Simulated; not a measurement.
Reaction (substitution at a C–C bond): `CC1CB1O` + `[OH][Ga]([Br])[O][SiH3]` → `C[O][Ga]([Br])[O][SiH3]` + `OB1CC1`

Computed with an electronic-structure code on PBE0-D4/def2-TZVP structures; ΔE is electronic, products minus reactants. CCSD(T)/CBS adds triple-zeta CCSD(T) − MP2 to the extrapolated MP2 energy (def2 sets, frozen cores). DFT in def2-TZVPP. B3LYP here is the variant with VWN-RPA as its local correlation; programs differ in this. HSE06 is defined as in plane-wave codes. For Br, Ga outer-core shells are correlated without core-valence functions, which leaves a few kJ/mol of doubt a bond. Scalar relativity is left out up to krypton. One conformer a species, not always the lowest.

`CC1CB1O`:

Z-matrix (Å, degrees):
```
C
C 1 1.509
H 1 1.095 2 111.6
H 1 1.093 2 111.2 3 120.7
H 1 1.094 2 111.3 3 -120.0
C 2 1.576 1 118.5 3 76.1
B 2 1.517 1 123.7 3 146.0
H 2 1.089 1 113.8 3 -59.9
H 6 1.086 2 116.7 1 -132.6
H 6 1.088 2 115.8 1 3.3
O 7 1.341 2 147.4 1 71.0
H 11 0.962 7 112.9 2 -177.2
```

`[OH][Ga]([Br])[O][SiH3]`:

Z-matrix (Å, degrees):
```
Si
O 1 1.639
H 1 1.488 2 111.2
H 1 1.487 2 110.1 3 120.6
H 1 1.485 2 108.4 3 -120.1
Ga 2 1.766 1 138.4 3 -27.3
Br 6 2.256 2 121.2 1 0.4
O 6 1.766 2 118.7 1 -179.6
H 8 0.961 6 112.3 2 0.1
```

`C[O][Ga]([Br])[O][SiH3]`:

Cartesian coordinates in Å:
```
C 0.644 0.762 2.340
O -0.002 1.624 1.424
Ga -0.448 1.097 -0.194
Br -1.476 2.519 -1.612
O -0.070 -0.562 -0.667
Si -0.240 -1.533 -1.974
H 0.024 0.657 3.235
H 0.833 -0.237 1.933
H 1.602 1.201 2.634
H -0.372 -2.935 -1.501
H 0.954 -1.425 -2.854
H -1.448 -1.167 -2.763
```

`OB1CC1`:

Cartesian coordinates in Å:
```
O 1.331 0.890 -1.247
B 0.434 0.343 -0.415
C -0.162 -0.876 0.274
C -0.736 0.569 0.521
H 1.924 0.240 -1.637
H -0.809 -1.566 -0.262
H 0.337 -1.346 1.117
H -1.733 0.763 0.135
H -0.586 0.983 1.514
```

| level | ΔE (kJ/mol) | difference from CCSD(T)/CBS |
| --- | --- | --- |
| LDA (SPW92) | 59.7 | -1.0 |
| PBE-D4 | 56.8 | -3.9 |
| revPBE-D4 | 57.0 | -3.7 |
| BLYP-D4 | 50.1 | -10.6 |
| r2SCAN-D4 | 56.7 | -4.0 |
| B97M-V | 56.2 | -4.5 |
| PBE0-D4 | 58.7 | -2.0 |
| B3LYP-D4 | 52.0 | -8.7 |
| r2SCANh-D4 | 57.5 | -3.2 |
| r2SCAN0-D4 | 58.6 | -2.1 |
| HSE06-D4 | 58.6 | -2.1 |
| BHLYP-D4 | 52.2 | -8.5 |
| CAM-B3LYP-D4 | 52.5 | -8.2 |
| ωB97M-V | 58.0 | -2.7 |
| B2PLYP | 55.8 | -4.9 |
| PBE-QIDH | 61.8 | 1.1 |
| PBE | 56.8 | -3.9 |
| revPBE | 55.7 | -5.0 |
| r2SCAN | 56.8 | -3.9 |
| PBE0 | 58.7 | -2.0 |
| B3LYP | 51.9 | -8.8 |
| r2SCANh | 57.6 | -3.1 |
| r2SCAN0 | 58.8 | -1.9 |
| HSE06 | 58.7 | -2.0 |
| BHLYP | 52.9 | -7.8 |
| RPA@PBE/def2-TZVPP | 53.6 | -7.1 |
| HF/def2-SVP | 43.6 | -17.1 |
| MP2/def2-SVP | 60.6 | -0.1 |
| CCSD/def2-SVP | 53.4 | -7.3 |
| CCSD(T)/def2-SVP | 53.8 | -6.9 |
| HF/def2-TZVPP | 49.2 | -11.5 |
| MP2/def2-TZVPP | 64.7 | 4.0 |
| SCS-MP2/def2-TZVPP | 59.5 | -1.2 |
| CCSD(T)/def2-TZVPP | 58.5 | -2.2 |
| HF/def2-QZVPP | 48.9 | -11.8 |
| MP2/def2-QZVPP | 65.9 | 5.2 |
| SCS-MP2/def2-QZVPP | 60.8 | 0.1 |
| HF/CBS(def2) | 48.9 | -11.8 |
| MP2/CBS(def2) | 66.9 | 6.2 |
| CCSD/CBS(def2) | 60.0 | -0.7 |
| CCSD(T)/CBS | 60.7 | 0 |

Largest T1 diagnostic among the species: 0.012.

Leaving LDA and LC-ωPBE aside and taking each functional with its dispersion term where it has one, the values spread over 11.7 kJ/mol, from BLYP-D4 to PBE-QIDH. From BLYP to BHLYP (50 % exact exchange), in def2-TZVPP and without D4, ΔE moves by +3.2 kJ/mol. In def2-TZVPP, CCSD(T) changes the Hartree–Fock value by +9.4 kJ/mol (the triples alone add +0.6 kJ/mol) and MP2 changes it by +15.6 kJ/mol.

CCSD(T)/CBS has its own doubt, a few kJ/mol and more with outer-core shells, so smaller differences from it don't rank the levels.

Wall times of runs on species here (9 to 12 atoms): PBE-D4/def2-TZVPP single point (4 runs), 0.9 to 4.4 s each on 2 to 4 threads, plus one NVIDIA H100 GPU for one of the runs; revPBE-D4/def2-TZVPP single point (4 runs), 0.7 to 4.6 s each on 2 to 4 threads, plus one NVIDIA H100 GPU for one of the runs; BHLYP-D4/def2-TZVPP single point (4 runs), 0.95 to 9 s each on 2 to 4 threads, plus one NVIDIA H100 GPU for one of the runs; r2SCANh-D4/def2-TZVPP single point (4 runs), 1.4 to 12 s each on 2 to 4 threads, plus one NVIDIA H100 GPU for one of the runs; MP2/def2-QZVPP single point (4 runs), 3.9 to 21 s each on 2 to 4 threads, plus one NVIDIA H100 GPU for 2 of the runs; PBE0-D4/def2-TZVP vibrational analysis (3 runs), 37 s to 2.3 min each on 2 to 4 threads, plus one NVIDIA H100 GPU for one of the runs. They ran on AMD EPYC 7R13 or AMD EPYC 9B45 (where recorded). Some hosts and some GPUs were shared with other jobs. The program was a development build.
